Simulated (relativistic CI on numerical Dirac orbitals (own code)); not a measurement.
**Line list: Electric-dipole lines, Lr II**

Method of calculation: Dirac-Coulomb-Breit CI, separate exchange-only KLI orbitals for each configuration, QED by a radiative potential, valence Slater integrals scaled by 0.85, P86 correlation energy added to each configuration (own radial code, finite nucleus).

Configuration list (outside the closed core [Rn]): 5f14 7s2, 5f14 7s 6d, 5f14 6d2, 5f14 7s 7p, 5f14 7p2, 5f14 7s 7d, 5f14 6d 7p, 5f14 7s 8s, 5f14 6d 7d, 5f14 7s 8p, 5f14 7d2, 5f14 6d 6f, 5f14 7s 9s, 5f14 6f2, 5f14 7s 6f, 5f14 7s 8d, 5f14 6d 8s, 5f14 7s 9p, 5f14 7s 7f, 5f14 7s 5g, 5f14 7s 10s, 5f14 7p 7d, 5f14 7s 9d, 5f13 7s2 6d, 5f14 6f 7p, 5f14 7p 8s, 5f13 7s2 7p. Double excitations out of closed p, d and f shells are left out; levels of such configurations are missing from the list, as are those of other unlisted configurations, and high levels can miss mixing partners. These lack a partner that the ground configuration has and come out too high: 5f13 7s2 6d, 5f13 7s2 7p.

| λ vac (nm) | Lower | Upper | A (s⁻¹) | E lower (eV) | E upper (eV) |
| --- | --- | --- | --- | --- | --- |
| 136.79 | 5f14 7s 6d 3D_3 [4] | 5f14 7s 7f 3F°_4 [85] | 3.84e+08 | 2.8556 | 11.9192 |
| 144.58 | 5f14 7s 6d 1D_2 [6] | 5f14 7s 7f 1F°_3 [88] | 5.07e+08 | 3.4075 | 11.9832 |
| 154.78 | 5f14 7s 6d 3D_1 [2] | 5f14 7s 6f 3F°_2 [48] | 4.58e+08 | 2.4866 | 10.4968 |
| 156.51 | 5f14 7s 6d 3D_2 [3] | 5f14 7s 6f 3F°_3 [49] | 4.34e+08 | 2.5844 | 10.5060 |
| 161.86 | 5f14 7s 6d 3D_3 [4] | 5f14 7s 6f 3F°_4 [50] | 5.33e+08 | 2.8556 | 10.5155 |
| 171.53 | 5f14 7s 6d 1D_2 [6] | 5f14 7s 6f 1F°_3 [51] | 6.00e+08 | 3.4075 | 10.6356 |
| 177.57 | 5f14 6d2 3F_4 [12] | 5f14 6d 6f 3G°_5 [121] | 4.63e+08 | 6.0488 | 13.0311 |
| 178.02 | 5f14 6d2 3F_2 [10] | 5f14 6d 6f 3G°_3 [109] | 4.22e+08 | 5.5762 | 12.5408 |
| 184.17 | 5f14 7s 7p 3P°_1 [7] | 5f14 7p2 3P_2 [44] | 4.92e+08 | 3.5686 | 10.3005 |
| 191.48 | 5f14 7s 8s 3S_1 [26] | 5f14 7p 8s 3P°_2 [143] | 9.10e+08 | 8.0450 | 14.5202 |
| 195.64 | 5f14 6d2 1G_4 [18] | 5f14 6d 6f 1H°_5 [127] | 5.81e+08 | 6.8177 | 13.1552 |
| 197.00 | 5f14 7s 7p 1P°_1 [9] | 5f14 7s 8d 1D_2 [78] | 7.84e+08 | 5.4625 | 11.7563 |
| 197.74 | 5f14 6d2 3P_2 [17] | 5f14 6d 6f 1F°_3 [123] | 4.82e+08 | 6.8108 | 13.0808 |
| 204.04 | 5f14 7s 7p 3P°_0 [5] | 5f14 7s 7d 3D_1 [34] | 4.44e+08 | 3.2791 | 9.3555 |
| 212.23 | 5f14 7s 7p 3P°_1 [7] | 5f14 7s 7d 3D_2 [36] | 3.96e+08 | 3.5686 | 9.4105 |
| 223.03 | 5f14 7s 6d 3D_1 [2] | 5f14 6d 7p 3P°_1 [27] | 4.22e+08 | 2.4866 | 8.0457 |
| 225.48 | 5f14 7s 7p 3P°_2 [8] | 5f14 7p2 3P_2 [44] | 4.13e+08 | 4.8018 | 10.3005 |
| 226.97 | 5f14 7s2 1S_0 [1] | 5f14 7s 7p 1P°_1 [9] | 7.93e+08 | 0.0000 | 5.4625 |
| 227.02 | 5f14 7s 6d 3D_2 [3] | 5f14 6d 7p 3P°_1 [27] | 3.13e+08 | 2.5844 | 8.0457 |
| 227.82 | 5f14 7s 6d 3D_3 [4] | 5f14 6d 7p 3P°_2 [29] | 2.67e+08 | 2.8556 | 8.2979 |
| 228.65 | 5f14 7s 6d 3D_2 [3] | 5f14 6d 7p 3D°_3 [24] | 2.71e+08 | 2.5844 | 8.0069 |
| 236.62 | 5f14 7s 6d 1D_2 [6] | 5f14 6d 7p 1F°_3 [31] | 1.81e+08 | 3.4075 | 8.6474 |
| 238.22 | 5f14 7s 6d 3D_1 [2] | 5f14 6d 7p 3D°_2 [23] | 2.30e+08 | 2.4866 | 7.6913 |
| 239.07 | 5f14 7s 6d 3D_3 [4] | 5f14 6d 7p 3F°_4 [25] | 5.00e+08 | 2.8556 | 8.0418 |
| 240.69 | 5f14 7s 6d 3D_3 [4] | 5f14 6d 7p 3D°_3 [24] | 2.40e+08 | 2.8556 | 8.0069 |
| 242.78 | 5f14 7s 6d 3D_2 [3] | 5f14 6d 7p 3D°_2 [23] | 2.08e+08 | 2.5844 | 7.6913 |
| 247.30 | 5f14 6d 7p 3F°_2 [14] | 5f14 6d 7d 3G_3 [61] | 3.82e+08 | 6.2775 | 11.2911 |
| 253.53 | 5f14 7s 6d 1D_2 [6] | 5f14 6d 7p 3P°_2 [29] | 2.18e+08 | 3.4075 | 8.2979 |
| 265.38 | 5f14 7s 7p 3P°_2 [8] | 5f14 7s 7d 3D_3 [37] | 5.39e+08 | 4.8018 | 9.4738 |
| 265.71 | 5f14 7s 6d 3D_2 [3] | 5f14 6d 7p 3D°_1 [21] | 2.62e+08 | 2.5844 | 7.2505 |
| 274.82 | 5f14 7s 6d 3D_2 [3] | 5f14 6d 7p 3F°_3 [19] | 1.78e+08 | 2.5844 | 7.0959 |
| 279.61 | 5f14 6d 7p 3F°_3 [19] | 5f14 6d 7d 3G_4 [71] | 2.67e+08 | 7.0959 | 11.5300 |
| 285.92 | 5f14 7s 6d 3D_3 [4] | 5f14 6d 7p 1D°_2 [20] | 2.26e+08 | 2.8556 | 7.1919 |
| 292.40 | 5f14 7s 6d 3D_3 [4] | 5f14 6d 7p 3F°_3 [19] | 1.19e+08 | 2.8556 | 7.0959 |
| 318.91 | 5f14 6d 7p 3F°_4 [25] | 5f14 6d 7d 3G_5 [86] | 4.06e+08 | 8.0418 | 11.9295 |
| 327.06 | 5f14 7s 6d 3D_1 [2] | 5f14 6d 7p 3F°_2 [14] | 1.16e+08 | 2.4866 | 6.2775 |
| 327.62 | 5f14 7s 6d 1D_2 [6] | 5f14 6d 7p 1D°_2 [20] | 1.47e+08 | 3.4075 | 7.1919 |
| 335.72 | 5f14 7s 6d 3D_2 [3] | 5f14 6d 7p 3F°_2 [14] | 8.87e+07 | 2.5844 | 6.2775 |
| 382.29 | 5f14 7s 7p 3P°_2 [8] | 5f14 7s 8s 3S_1 [26] | 2.12e+08 | 4.8018 | 8.0450 |
| 440.13 | 5f14 6d 7p 3F°_4 [25] | 5f14 6d 8s 3D_3 [54] | 1.36e+08 | 8.0418 | 10.8588 |
| 701.09 | 5f14 7s 8s 3S_1 [26] | 5f14 7s 8p 3P°_2 [40] | 7.66e+07 | 8.0450 | 9.8135 |
| 742.26 | 5f14 7s 6f 3F°_2 [48] | 5f14 7s 5g 3G_3 [95] | 1.33e+08 | 10.4968 | 12.1672 |
| 745.07 | 5f14 7s 6f 3F°_3 [49] | 5f14 7s 5g 3G_4 [96] | 1.28e+08 | 10.5060 | 12.1701 |
| 745.56 | 5f14 7s 6f 3F°_4 [50] | 5f14 7s 5g 3G_5 [97] | 1.43e+08 | 10.5155 | 12.1785 |
| 922.21 | 5f14 7s 7d 1D_2 [33] | 5f14 7s 6f 1F°_3 [51] | 4.18e+07 | 9.2912 | 10.6356 |

Terms are leading LS components. Brackets give the number of a level in order of energy, since labels repeat. The list gives strong lines, with weight on those to low levels, without lines whose two gauges differ by over a factor of 2.5, among the lowest 143 of 197 levels, so that lines to higher ones, which can be the strongest, are missing, and without lines across small gaps between configurations, and without 57 lines that miss the measured interval by over 3.5 %, start from a term whose rates miss tabulated ones by over 60 %, have gauges far apart or, lacking measured levels, span too small a gap for the errors found; lines with a level outside our table were not tested and can miss by more. Levels whose partners in the same complex of configurations lie outside the list can be far off, and so can their lines. Rates are taken at the computed energies, electric ones in the length gauge.

For a near-neutral ion this model can misplace configurations by up to about 10,000 cm⁻¹ (more where the count of f electrons changes) and terms by 10 to 25 % of their spread. Rates follow the energies as ν³ (E1, M1) or ν⁵ (E2), so they and the lifetimes can be off by large factors. The fine structure of a lone outer electron comes out too small, for d and f at times inverted, and misplaced configurations move strength between like terms.

LS names give the leading component of a level, which can be under half, so a name can repeat, a term be missing and a line seem to break the LS rules.

Run time: the run behind this needed 5.8 s (wall time) on one thread of Intel Xeon Platinum 8375C (Ice Lake). The host was shared with other jobs, which can slow a run.
